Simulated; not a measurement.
Relaxation of CH6NPSi (10 atoms, charge 0, multiplicity 1), to a largest force component of 0.015 eV/Å in at most 40 steps.

Theory: RKS PBE-D4/6-31G*.

```xyz
10
Properties=species:S:1:pos:R:3
P 0.240 1.702 -0.692
N -0.253 0.117 -0.625
C -0.994 -0.385 0.472
Si 1.043 -0.941 -0.644
H 0.579 1.949 0.627
H -1.093 2.340 -0.552
H -1.464 -1.323 0.340
H -0.472 -0.307 1.468
H 2.320 -0.229 -0.373
H 1.126 -1.780 -1.839
```

Problem. Where does it end, and by what steps?

Solution. The forces met the threshold. After 12 steps the energy has fallen by 2.278 eV; H9 moved furthest, 0.73 Å. Joined: C3–Si4.

```json
{"step": "0", "energy less start (eV)": "0.0000", "largest force component (eV/Å)": "3.355", "accepted": "yes"}
{"step": "1", "energy less start (eV)": "-1.0301", "largest force component (eV/Å)": "2.605", "accepted": "yes"}
{"step": "2", "energy less start (eV)": "-1.8153", "largest force component (eV/Å)": "1.453", "accepted": "yes"}
{"step": "3", "energy less start (eV)": "-2.0361", "largest force component (eV/Å)": "2.549", "accepted": "yes"}
{"step": "4", "energy less start (eV)": "-2.2023", "largest force component (eV/Å)": "1.345", "accepted": "yes"}
{"step": "5", "energy less start (eV)": "-2.2517", "largest force component (eV/Å)": "0.469", "accepted": "yes"}
{"step": "6", "energy less start (eV)": "-2.2723", "largest force component (eV/Å)": "0.091", "accepted": "yes"}
{"step": "7", "energy less start (eV)": "-2.2754", "largest force component (eV/Å)": "0.066", "accepted": "yes"}
{"step": "8", "energy less start (eV)": "-2.2765", "largest force component (eV/Å)": "0.038", "accepted": "yes"}
{"step": "9", "energy less start (eV)": "-2.2771", "largest force component (eV/Å)": "0.044", "accepted": "yes"}
{"step": "10", "energy less start (eV)": "-2.2775", "largest force component (eV/Å)": "0.035", "accepted": "yes"}
{"step": "11", "energy less start (eV)": "-2.2776", "largest force component (eV/Å)": "0.025", "accepted": "yes"}
{"step": "12", "energy less start (eV)": "-2.2777", "largest force component (eV/Å)": "0.004", "accepted": "yes"}
```

```xyz
10
Properties=species:S:1:pos:R:3
P -0.007 2.047 -0.713
N -0.062 0.325 -0.715
C -0.459 -0.605 0.378
Si 1.017 -1.038 -0.687
H 0.309 2.316 0.679
H -1.407 2.305 -0.481
H -1.444 -1.078 0.252
H -0.273 -0.256 1.409
H 2.383 -0.895 -0.093
H 0.976 -1.979 -1.847
```

The run took 48 s on 1 thread of Arm Neoverse V1 (shared host), peak memory 0.14 GiB.
